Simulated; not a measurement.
Reactions of `[CH3][Al]([OH])[SiH3]`.

Calculated with an electronic-structure code (gas phase, PBE0-D4/def2-TZVP geometries, no zero-point term in ΔE). CCSD(T)/CBS adds triple-zeta CCSD(T) − MP2 to the extrapolated MP2 energy (def2 sets, frozen cores). This one scheme is used for every species. Functionals use def2-TZVPP. Triplets are unrestricted, without spin–orbit coupling. Elements past krypton have def2 core potentials. For Br, Sb, Se outer-core shells are correlated without core-valence functions, which leaves a few kJ/mol of doubt a bond. Scalar relativity is left out up to krypton. One conformer a species, not always the lowest.

```json
{"reaction": "`[CH3][Al]([OH])[SiH3]` → `[CH2]` (triplet) + `[OH][AlH][SiH3]`", "CCSD(T)/CBS(def2) (kJ/mol)": "?"}
{"reaction": "`[CH3][Al]([OH])[SiH3]` + `N=C(N)O` → `N=C(N)O[SiH3]` + `[CH3][AlH][OH]`", "CCSD(T)/CBS(def2) (kJ/mol)": "-74"}
{"reaction": "`[CH3][Al]([OH])[SiH3]` + `C[NH][AlH][OH]` → `C[NH][AlH][O][SiH3]` + `[CH3][AlH][OH]`", "CCSD(T)/CBS(def2) (kJ/mol)": "-106"}
{"reaction": "`[CH3][Al]([OH])[SiH3]` + H₂O → `[OH][Al]([OH])[SiH3]` + CH₄", "CCSD(T)/CBS(def2) (kJ/mol)": "-143"}
{"reaction": "`[CH3][Al]([OH])[SiH3]` + `CCOC` → `CCCOC` + `[OH][AlH][SiH3]`", "CCSD(T)/CBS(def2) (kJ/mol)": "48"}
{"reaction": "`[CH3][Al]([OH])[SiH3]` + `OB(O)Br` → `OB(Br)O[SiH3]` + `[CH3][AlH][OH]`", "CCSD(T)/CBS(def2) (kJ/mol)": "-84"}
{"reaction": "`[CH3][Al]([OH])[SiH3]` + HCl → `[OH][Al]([SiH3])[Cl]` + CH₄", "CCSD(T)/CBS(def2) (kJ/mol)": "?"}
{"reaction": "`[CH3][Al]([OH])[SiH3]` + `C[O][SbH][F]` → `C[O][Al]([CH3])[OH]` + `[F][SbH][SiH3]`", "CCSD(T)/CBS(def2) (kJ/mol)": "-117"}
{"reaction": "`[CH3][Al]([OH])[SiH3]` + `C=CNC` → `[CH3][AlH][SiH3]` + `C=C(O)NC`", "CCSD(T)/CBS(def2) (kJ/mol)": "188"}
{"reaction": "`[CH3][Al]([OH])[SiH3]` + `[AlH2][SeH]` → `[AlH2][Se][SiH3]` + `[CH3][AlH][OH]`", "CCSD(T)/CBS(def2) (kJ/mol)": "?"}
```

Task: Fill in the missing values. (Best estimate.)

Result: the program gave: `[CH3][Al]([OH])[SiH3]` → `[CH2]` (triplet) + `[OH][AlH][SiH3]`: +483.1 kJ/mol; `[CH3][Al]([OH])[SiH3]` + HCl → `[OH][Al]([SiH3])[Cl]` + CH₄: -177.0 kJ/mol; `[CH3][Al]([OH])[SiH3]` + `[AlH2][SeH]` → `[AlH2][Se][SiH3]` + `[CH3][AlH][OH]`: -58.6 kJ/mol.

Largest T1 diagnostic: 0.015, for `C[O][SbH][F]`.

Wall-clock times of runs on species here (2 to 15 atoms): PBE0-D4/def2-TZVPP single point (25 runs), 0.2 to 4.9 s each on 2 to 4 threads; PBE0-D4/def2-TZVP relaxation (25 runs), 0.65 s to 1.9 min each on 2 to 4 threads, plus one NVIDIA H100 GPU for one of the runs; CCSD(T)/def2-TZVPP single point (25 runs), 0.25 s to 14 min each on 2 to 4 threads, plus one NVIDIA H100 GPU for one of the runs; PBE0-D4/def2-TZVP vibrational analysis (24 runs), 0.8 s to 5.2 min each on 2 to 4 threads, plus one NVIDIA H100 GPU for one of the runs. They ran on various AMD EPYC, Arm Neoverse and Intel Xeon processors (where recorded). Some hosts and some GPUs were shared, and the program was a development build.
